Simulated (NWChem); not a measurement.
```csv
,SMILES,formula,geometry optimised at
A,[SiH3][Pb][I],"PbSiH3I, singlet",PBE-D3(BJ)/def2-SVP
B,O[SiH](F)Br,SiH2OBrF,PBE-D3(BJ)/def2-SVP
C,ClC(=C(C)F)Cl,C3H3Cl2F,PBE0/def2-SVP
D,C[O][Pb][I],"CH3IOPb, singlet",PBE0/def2-SVP
```

Problem. Rank by vertical ionisation energy (ΔSCF), lowest first, as NWChem gives it at Hartree-Fock/def2-SVP; def2 core potentials past Kr. Flexible species stand in one conformer each, which need not be the lowest.

Solution. A (7.65 eV), C (8.60 eV), D (8.91 eV), B (10.77 eV)
